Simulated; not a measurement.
(MeMg-mu-H)2 (C2H8Mg2). Charge 0, multiplicity 1. Geometry B3LYP-D4/def2-SVP.

```xyz
12

Mg    0.0360   -1.0546   -0.9215
C     0.0493   -2.6037   -2.3278
H    -1.0218   -0.4952    0.5328
Mg   -0.0045    1.0360    0.9431
C    -0.0539    2.6084    2.3224
H     1.0581    0.4718   -0.5059
H    -0.2501   -3.5693   -1.8833
H     1.0461   -2.7468   -2.7805
H    -0.6535   -2.4049   -3.1571
H     0.9079    3.1478    2.3746
H    -0.8264    3.3540    2.0603
H    -0.2874    2.2565    3.3429
```

LC-ωPBE has ω = 0.4 bohr⁻¹.

Task: Estimate the orbital energies around the gap (eV) with r2SCAN-D4/def2-TZVP, B97M-V/def2-TZVP, PBE0-D4/def2-TZVP, LC-ωPBE/def2-TZVP, ωB97M-V/def2-TZVP.

Result: 
| orbital | r2SCAN-D4/def2-TZVP | B97M-V/def2-TZVP | PBE0-D4/def2-TZVP | LC-ωPBE/def2-TZVP | ωB97M-V/def2-TZVP |
| --- | --- | --- | --- | --- | --- |
| HOMO−9 | -16.56 | -16.83 | -17.97 | -21.31 | -20.61 |
| HOMO−8 | -16.56 | -16.83 | -17.97 | -21.31 | -20.61 |
| HOMO−7 | -9.53 | -9.62 | -10.61 | -13.83 | -13.09 |
| HOMO−6 | -9.05 | -9.11 | -10.19 | -13.09 | -12.58 |
| HOMO−5 | -9.05 | -9.10 | -10.19 | -13.08 | -12.57 |
| HOMO−4 | -9.05 | -9.10 | -10.18 | -13.07 | -12.56 |
| HOMO−3 | -9.05 | -9.10 | -10.18 | -13.07 | -12.56 |
| HOMO−2 | -6.99 | -7.14 | -7.88 | -10.67 | -10.10 |
| HOMO−1 | -6.12 | -6.21 | -7.15 | -9.93 | -9.46 |
| HOMO | -5.78 | -5.86 | -6.76 | -9.49 | -8.98 |
| LUMO | -1.65 | -1.93 | -1.33 | 0.41 | -0.04 |
| LUMO+1 | -0.76 | -1.11 | -0.52 | 1.26 | 0.72 |
| LUMO+2 | 0.06 | -0.47 | 0.07 | 1.54 | 0.91 |
| LUMO+3 | 0.64 | 0.37 | 0.83 | 2.64 | 2.15 |
| LUMO+4 | 0.77 | 0.39 | 0.98 | 2.75 | 2.17 |
| LUMO+5 | 1.27 | 0.97 | 1.48 | 3.28 | 2.68 |

Wall time of the runs with 12 atoms in the input: PBE0-D4/def2-TZVP single point, 1.8 s; LC-wPBE/def2-TZVP single point, 1.8 s; r2SCAN-D4/def2-TZVP single point, 2.9 s; B97M-V/def2-TZVP single point, 6.5 s; wB97M-V/def2-TZVP single point, 6.5 s. They ran on 4 threads of Arm Neoverse V2. Launch command: `dft run in.yaml --threads 4 --pin off --events-out ev --progress --plain --max-ram 3916MiB`. The times give a sense of scale, and aren't a controlled comparison. The hosts were shared, so the times are rough. The program was a development build.
